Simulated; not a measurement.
`[CH3][Ge]([CH3])([CH3])[C]#N` + H₂ → `[CH3][GeH]([CH3])[CH3]` + `C#N` at 298.15 K and 1 bar (hydrogenolysis of a Ge–C bond).

Gas-phase electronic energies from the program, PBE0-D4/def2-TZVP geometries. CCSD(T)/CBS adds triple-zeta CCSD(T) − MP2 to the extrapolated MP2 energy (def2 sets, frozen cores). This one scheme is used for every species. For Ge outer-core shells are correlated without core-valence functions, which leaves a few kJ/mol of doubt a bond. Scalar relativity is left out up to krypton.

```json
{"species": "`[CH3][Ge]([CH3])([CH3])[C]#N`", "CCSD(T)/CBS energy (Eh)": "-2288.46902", "H − E (kJ/mol)": "339.7", "S (J/(mol·K))": "397.1"}
{"species": "H₂", "CCSD(T)/CBS energy (Eh)": "-1.17544", "H − E (kJ/mol)": "35.1", "S (J/(mol·K))": "130.4"}
{"species": "`[CH3][GeH]([CH3])[CH3]`", "CCSD(T)/CBS energy (Eh)": "-2196.31324", "H − E (kJ/mol)": "331.8", "S (J/(mol·K))": "350.0"}
{"species": "`C#N`", "CCSD(T)/CBS energy (Eh)": "-93.32098", "H − E (kJ/mol)": "52.4", "S (J/(mol·K))": "201.2"}
```

H − E and S are ideal-gas, rigid-rotor, harmonic terms from PBE0-D4/def2-TZVP. For small species the MP2-based limit differs from directly extrapolated CCSD(T) by up to some mEh (0.8 for H₂); such offsets cancel only in part. 1 Eh = 2625.50 kJ/mol, R = 8.31446 J/(mol·K).

Problem. By hand: ΔE, ΔH, ΔS and ΔG.

Solution. ΔE = (-2196.31324) + (-93.32098) − (-2288.46902) − (-1.17544) = 0.01024 Eh = 26.9 kJ/mol. Δ(H − E) = 331.8 + 52.4 − 339.7 − 35.1 = 9.4, so ΔH = 36.3 kJ/mol. ΔS = 350.0 + 201.2 − 397.1 − 130.4 = 23.7 J/(mol·K). ΔG = 36.3 − 298.15 × (23.7)/1000 = 29.2 kJ/mol.

Problem. By hand: the equilibrium constant, and the temperature at which ΔG would vanish if ΔH and ΔS stayed fixed.

Solution. log₁₀ K = −ΔG/(RT ln 10) = -5.1. ΔG = 0 at ΔH/ΔS = 1532 K.

ΔH outweighs TΔS. A doubt of 5 kJ/mol in ΔE shifts log₁₀ K by 0.9 here. These are equilibria of isolated gas molecules and say nothing of rates. Largest T1 diagnostic: 0.014 (customary marks: 0.02 for closed shells, 0.045 for open ones).

Wall times of runs on species here (2 to 15 atoms): PBE0-D4/def2-TZVP relaxation (4 runs), 0.15 to 12 s each on 2 to 4 threads, plus one NVIDIA H100 GPU for one of the runs; PBE0-D4/def2-TZVP vibrational analysis (4 runs), 0.15 s to 6 min each on 2 to 4 threads, plus one NVIDIA H100 GPU for one of the runs. The processor was Intel Xeon Platinum 8488C (where recorded). Some hosts and some GPUs were shared, and the program was a development build.
